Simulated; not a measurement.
Species: O III. Configuration: 1s1.75 2s2 2p2.25 (fractional occupations, a model configuration). All-electron calculation, scalar-relativistic Kohn-Sham, LDA (Slater exchange, Perdew-Wang correlation), spin-polarised, spherical densities, finite nucleus; open shells are filled with parallel spins first; Fermi nuclear charge, rms radius 2.6991 fm. Program: a radial shooting solver on a logarithmic mesh with Libxc functionals.

Normalised radial functions P(r) = r R(r), r in bohr:

r        1s down   2p up
0.02275   0.8228  0.0095
0.02545   0.9006  0.0117
0.02869   0.9893  0.0147
0.03235   1.0833  0.0184
0.03618   1.1751  0.0227
0.0408    1.2770  0.0283
0.046     1.3814  0.0352
0.05145   1.4797  0.0432
0.05801   1.5838  0.0535
0.06489   1.6777  0.0652
0.07316   1.7721  0.0802
0.08249   1.8567  0.0985
0.09226   1.9235  0.1187
0.104     1.9782  0.1444
0.1164    2.0100  0.1726
0.1312    2.0198  0.2079
0.1479    2.0011  0.2488
0.1654    1.9558  0.2924
0.1865    1.8761  0.3450
0.2103    1.7644  0.4038
0.2352    1.6334  0.4639
0.2652    1.4683  0.5330
0.2967    1.2969  0.6009
0.3345    1.1023  0.6753
0.3771    0.9054  0.7491
0.4218    0.7282  0.8147
0.4756    0.5535  0.8779
0.5363    0.4013  0.9298
0.5998    0.2835  0.9645
0.6763    0.1846  0.9831
0.7564    0.1166  0.9807
0.8529    0.0664  0.9550
0.9616    0.0348  0.9055
1.076     0.0176  0.8390
1.213     0.0076  0.7496
1.356     0.0032  0.6535
1.529     0.0011  0.5432
1.724     0.0003  0.4323
1.929     0.0001  0.3343
2.175     0.0000  0.2408
2.452     0.0000  0.1632
2.743     0.0000  0.1068
3.092     0.0000  0.0630
3.459     0.0000  0.0357
3.9       0.0000  0.0177
4.397     0.0000  0.0079
4.918     0.0000  0.0034
5.545     0.0000  0.0012
6.252     0.0000  0.0004
6.993     0.0000  0.0001
7.884     0.0000  0.0000
8.819     0.0000  0.0000
9.943     0.0000  0.0000

1s down: eigenvalue -564.73 eV, 0 radial nodes, <r> = 0.199 bohr, 90 % of the charge inside 0.355 bohr. 2p up: eigenvalue -46.999 eV, 0 radial nodes, <r> = 0.955 bohr, 90 % of the charge inside 1.59 bohr.

Timing: the run behind this took 0.07 s of wall time on one thread of Arm Neoverse V2. The host was shared with other jobs, which can slow a run.
